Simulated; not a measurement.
Caution: the restricted solution is unstable towards spin-unrestricted or complex orbitals, so a lower solution exists and this singlet may not be the ground state.  The multiplicity was assumed; other spin states weren't computed. The geometry has D8h symmetry (within 0.05 Å) and had no frequency check at the DFT level, so a distortion to lower symmetry isn't ruled out.

B3LYP has the VWN-RPA correlation part, as in Gaussian. 

## CoB8- wheel (charge -1, multiplicity 1)

All values below come from an electronic-structure code with B3LYP-D3(BJ)/def2-SVPD // PBE-D3(BJ)/def2-SVP.

```yaml
HOMO: -2.04 eV
fall_of_the_energy_when_the_singlet_is_solved_spin_unrestricted: 0.9 kJ/mol
"<S²> of the broken-symmetry singlet": 0.200
total_energy: -1581.2246 Ha
```

```xyz
9

Co     0.0000     0.0000     0.0024
B      2.0588     0.0003     0.0024
B      1.4556     1.4560    -0.0018
B     -0.0003     2.0588    -0.0051
B     -1.4560     1.4555    -0.0056
B     -2.0588    -0.0003    -0.0030
B     -1.4555    -1.4560     0.0012
B      0.0004    -2.0588     0.0044
B      1.4561    -1.4555     0.0049
```
Charge -1, spin multiplicity 1.
